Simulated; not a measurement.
`COB(F)Br` + NH₃ → `COB(N)Br` + H–F  (ligand exchange at a B–F bond)

Calculated with an electronic-structure code (gas phase, PBE0-D4/def2-TZVP geometries, no zero-point term in ΔE). CCSD(T)/CBS is the MP2 limit (def2-TZVPP, def2-QZVPP) plus CCSD(T) − MP2 in def2-TZVPP, frozen cores. This one scheme is used for every species. Functionals use def2-TZVPP. For Br outer-core shells are correlated without core-valence functions, which leaves a few kJ/mol of doubt a bond. Scalar relativity is left out up to krypton. One conformer a species, not always the lowest.

```
         level  ΔE (eV)
       ωB97X-V     0.31
CCSD/CBS(def2)     0.26
```

(1) What does CCSD(T)/CBS give? (Estimate.)

Largest T1 diagnostic among the species: 0.011.

## Answers

(1) The calculation gave: +0.25 eV. The listed levels differ from it by 0.06, 0.01 eV.

The D4 term adds −0.06 eV with B3LYP and −0.03 eV with PBE0; it sums over pairs of atoms, weighted by their polarisabilities, and B3LYP, whose exchange is more repulsive, gets the larger term. In def2-TZVPP, CCSD(T) changes the Hartree–Fock value by −0.11 eV (the triples alone add −0.01 eV) and MP2 changes it by −0.16 eV.

B3LYP here is the variant with VWN-RPA as its local correlation; programs differ in this.

CCSD(T)/CBS has its own doubt, a few kJ/mol and more with outer-core shells, so smaller differences from it don't rank the levels.

Wall times of runs on species here (2 to 10 atoms): PBE0-D4/def2-TZVPP single point (4 runs), 0.15 to 4.9 s each on 2 to 4 threads; MP2/def2-QZVPP single point (2 runs), 3.5 to 24 s each on 2 to 4 threads, plus one NVIDIA H100 GPU for one of the runs. They ran on AMD EPYC 7R13 or Arm Neoverse V1 (where recorded). Some hosts and some GPUs were shared with other jobs. The program was a development build.
